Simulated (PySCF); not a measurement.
Match the barriers

Saddle point of CH₈AlNO, closed shell (CH₆AlNO ([CH3][Al]([NH2])[OH]) + H₂ → CH₅AlO ([CH3][AlH][OH]) + NH₃ (still joined by a long Al–N bond); bonds formed: Al1–H6, N2–H5; bonds broken: H5–H6; bonds weakened to dative contacts: Al1–N2), PBE0-D4/def2-TZVP structure:

Al1  (-0.083, 0.205, -0.335)
N2  (1.510, 0.641, 0.584)
C3  (-1.050, -1.393, 0.211)
O4  (0.039, 0.800, -1.930)
H5  (0.406, 1.398, 0.925)
H6  (-0.582, 1.585, 0.751)
H7  (1.921, 0.064, 1.304)
H8  (2.230, 1.174, 0.113)
H9  (-1.104, -1.482, 1.300)
H10  (-0.563, -2.297, -0.169)
H11  (-2.078, -1.401, -0.165)
H12  (-0.646, 0.707, -2.588)
(Å)

Program: PySCF 2.14 with density fitting (its default auxiliary sets; JK sets also for MP2 and CCSD(T)). Basis: def2-TZVPP, with def2-QZVPP for the basis limit. Cores are frozen in the correlated methods. Extrapolation: Hartree–Fock as exp(−7.88 √X), correlation as X^−2.97. Four methods, as single points on the PBE0-D4 structures, gave these electronic barriers from the start structure: 9.38, 17.58, 22.58, 30.84 kcal/mol.

(1) The methods were, in alphabetical order, HF, MP2, r2SCAN-D4, SPW92. Which gave which? (Judge from chemistry; the calculation decides.)

No T1 diagnostic of these runs exceeds 0.012.

Answers

(1) Computed: SPW92 9.38; r2SCAN-D4 17.58; MP2 22.58; HF 30.84 kcal/mol. For comparison, CCSD(T) at an estimated basis limit (MP2 extrapolated from triple and quadruple zeta, plus CCSD(T) − MP2 in triple zeta) gives 22.79 kcal/mol.

Labels in which every atom is bracketed show which atoms are joined, not bond orders.

For scale, one of the runs: CCSD(T)/def2-TZVPP, 247 basis functions, launched by `OMP_NUM_THREADS=4 python run.py`. Time: 18 min of wall clock on 4 CPU threads of an Arm Neoverse V1; the host was shared. Peak host memory: 4.9 GiB.
